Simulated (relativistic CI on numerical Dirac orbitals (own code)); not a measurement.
# Slater and spin-orbit integrals, Lv11+

Calculated at this level of theory: Dirac-Coulomb-Breit CI, orbitals from a KLI potential per configuration, model QED (radiative potential, 1s self-energy scaled to tabulated hydrogen-like ionisation energies up to Z = 110 and extrapolated), unscaled Slater integrals (own radial code, finite nucleus).

Slater integrals F^k, G^k are unscaled and averaged over j, outside the closed core [Xe] 4f14 5d10 5f14; ζ comes from projecting the Hamiltonian with its Breit term on Σ l·s of the shell.

- 6s2.6p6.6d5: F^2(6d,6d) = 87527, F^4(6d,6d) = 60511, ζ(6d) = 22219 cm⁻¹; <r>(6d) = 1.236, <r^2>(6d) = 1.702 (bohr units).
- 6s2.6p6.6d4.7s: F^2(6d,6d) = 87698, F^4(6d,6d) = 60625, ζ(6d) = 22519, G^2(6d,7s) = 42421 cm⁻¹; <r>(6d) = 1.233, <r^2>(6d) = 1.693, <r>(7s) = 1.59, <r^2>(7s) = 2.788 (bohr units).
- 6s2.6p6.6d4.6f: F^2(6d,6d) = 87746, F^4(6d,6d) = 60656, ζ(6d) = 22640, F^2(6d,6f) = 67554, F^4(6d,6f) = 44208, G^1(6d,6f) = 74534, G^3(6d,6f) = 47637, G^5(6d,6f) = 34804, ζ(6f) = 1918.1 cm⁻¹; <r>(6d) = 1.232, <r^2>(6d) = 1.691, <r>(6f) = 1.633, <r^2>(6f) = 2.98 (bohr units).

Give the Racah parameters of the d shell in 6s2.6p6.6d5.

B = F²/49 − 5F⁴/441 = 1100 cm⁻¹ and C = 35F⁴/441 = 4802 cm⁻¹.

Averages of the first 10 configurations, taken without configuration mixing, which lowers the lowest level and can move excited configurations by several eV; other configurations of the list can lie among them:

```tsv
Configuration	Parity	States	Average energy above the lowest level (eV)
6s2.6p6.6d5	even	252	15.2
6s2.6p6.6d4.7s	even	420	36.6
6s2.6p6.6d4.6f	odd	2940	79.9
6s2.6p6.6d4.7p	odd	1260	66.9
6s2.6p5.6d6	odd	1260	105.2
6s2.6p6.6d3.7s.7p	odd	1440	88.9
6s2.6p6.6d3.6f.7s	odd	3360	102.5
6s2.6p6.6d4.8s	even	420	102.6
6s.6p6.6d6	even	420	200.5
6s2.6p6.6d3.7s2	even	120	59.6
```

Run time: the run behind this took 3.7 s (wall time) on one thread of Arm Neoverse N1. The host was shared, so the time is rough.
